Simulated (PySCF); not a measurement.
**Input and output**

Tl(NC)3 (singlet). PySCF 2.14.0, RKS wB97X, Tl def2-SVP with ECP60, N def2-SVP, C def2-SVP; non-relativistic Hamiltonian with scalar-relativistic core potentials where named; density fitting; no spin-orbit coupling. Purpose: level wB97X.

```python
mol = gto.M(atom='''
Tl    -0.00000     0.00000     0.00000
N      2.07757    -0.00003    -0.00000
C      3.25990    -0.00004    -0.00000
N     -1.03876     1.79924     0.00000
C     -1.62991     2.82318     0.00000
N     -1.03881    -1.79922    -0.00000
C     -1.62999    -2.82314    -0.00000''',
    basis={'Tl': 'def2-SVP', 'N': 'def2-SVP', 'C': 'def2-SVP'},
    ecp={'Tl': 'def2-SVP'},
    charge=0, spin=0)
mf = dft.RKS(mol, xc='WB97X')
mf.grids.atom_grid = (75, 302)
mf = mf.density_fit()  # fitting sets: Tl def2-universal-JKFIT, N def2-universal-JKFIT, C def2-universal-JKFIT
mf.conv_tol = 1e-08; mf.max_cycle = 55
mf.kernel(dm0)  # dm0: converged density of the relaxed state
mf.nuc_grad_method().kernel()
```

Run from Python with OMP_NUM_THREADS=2; the lines above give its settings. Where DIIS fails, smearing, a level shift and second-order steps follow.
It took 8.2 s on 2 threads of Arm Neoverse V1, on a shared host, from an already converged density.

Question: Where do the frontier levels lie, over both spins?

Answer: HOMO -11.71 eV, LUMO -1.81 eV. 

Question: What does the SCF print?

Answer: 
```
init E= -450.642370851138
cycle= 1 E= -450.645434682079  delta_E= -0.00306  |g|= 0.0269  |ddm|= 0.227
cycle= 2 E= -450.645775359942  delta_E= -0.000341  |g|= 0.0206  |ddm|= 0.0715
cycle= 3 E= -450.645886985963  delta_E= -0.000112  |g|= 0.00907  |ddm|= 0.0233
cycle= 4 E= -450.645923787459  delta_E= -3.68e-05  |g|= 0.00332  |ddm|= 0.0224
cycle= 5 E= -450.645929774926  delta_E= -5.99e-06  |g|= 0.000372  |ddm|= 0.00895
cycle= 6 E= -450.645929907549  delta_E= -1.33e-07  |g|= 6.15e-05  |ddm|= 0.00164
cycle= 7 E= -450.645929910091  delta_E= -2.54e-09  |g|= 1.8e-05  |ddm|= 0.000166
Extra cycle  E= -450.645929910302  delta_E= -2.11e-10  |g|= 9.59e-06  |ddm|= 4.31e-05
converged SCF energy = -450.645929910302
```

Question: What are the Mulliken charges and spins?

Answer: 
| atom | charge (e) | spin (e) |
| --- | --- | --- |
| Tl1 | 1.048 | 0.000 |
| N2 | -0.237 | 0.000 |
| C3 | -0.112 | 0.000 |
| N4 | -0.237 | 0.000 |
| C5 | -0.112 | 0.000 |
| N6 | -0.237 | 0.000 |
| C7 | -0.112 | 0.000 |

Question: What forces act on the atoms (eV/Å)?

Answer: 
```
Tl   0.00  0.00  0.00
N    0.03  0.00  0.00
C   -0.23  0.00  0.00
N   -0.01  0.01  0.00
C    0.12 -0.20  0.00
N   -0.01 -0.01  0.00
C    0.12  0.20  0.00
```
Forces carry noise of the integration grid, about 0.01 to 0.03 eV/Å.

The geometry was relaxed with PBE0 (Tl def2-SVP with ECP60, N def2-SVP, C def2-SVP).
